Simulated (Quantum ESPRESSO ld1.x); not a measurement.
Question: All-electron atom: Cf II in [Rn] 5f10 7s1. All-electron calculation, Dirac Kohn-Sham, LDA (Slater exchange, VWN5 correlation), spin-unpolarised, spherical densities, point nucleus; open shells are shared between the two j in proportion to 2j + 1; speed of light set to 116.481 atomic units (0.85 times the physical value, a model run). Program: ld1.x of Quantum ESPRESSO 7.5. Some entries of the table are withheld. Estimate them.

orbital,occ.,eigenvalue (Ry),<r^2> (bohr^2),r(max) (bohr)
1s1/2,2,-10991.1,0.0001719,0.005580
2s1/2,2,-2207.42,0.002464,0.03822
2p1/2,2,-2124.69,0.001588,0.02453
2p3/2,4,-1454.59,0.003226,0.03968
3s1/2,2,-566.897,0.01687,0.1121
3p1/2,2,-531.991,0.01489,0.1023
3p3/2,4,-373.895,0.02377,0.1322
3d3/2,4,-327.336,0.01761,0.1004
3d5/2,6,-302.662,0.01982,0.1074
4s1/2,2,-151.068,0.07921,0.2528
4p1/2,2,-135.498,0.07812,0.2480
4p3/2,4,-92.7348,0.1170,0.3049
4d3/2,4,-71.2781,0.1146,0.2917
4d5/2,6,-65.1529,0.1258,0.3061
4f5/2,6,-37.5271,0.1159,0.2564
4f7/2,8,-35.9240,0.1212,0.2625
5s1/2,2,-35.7119,0.3298,0.5199
5p1/2,2,-29.3840,(1),0.5310
5p3/2,4,-18.4178,(2),0.6454
5d3/2,4,-10.3496,0.6455,0.6872
5d5/2,6,-9.06126,0.7156,0.7204
6s1/2,2,-5.80224,(3),1.083
6p1/2,2,-3.86050,1.923,1.169
6p3/2,4,-2.07880,3.369,1.498
7s1/2,1,-0.82736,11.27,2.756
5f5/2,4.28571,-0.69647,1.924,0.8820
5f7/2,5.71429,-0.54814,2.250,0.9095

Answer: 
(1) 5p1/2 <r^2> (bohr^2): 0.3521
(2) 5p3/2 <r^2> (bohr^2): 0.5262
(3) 6s1/2 <r^2> (bohr^2): 1.554

Timing: the run behind this needed 1.1 s (wall time) on one thread (processor not recorded).
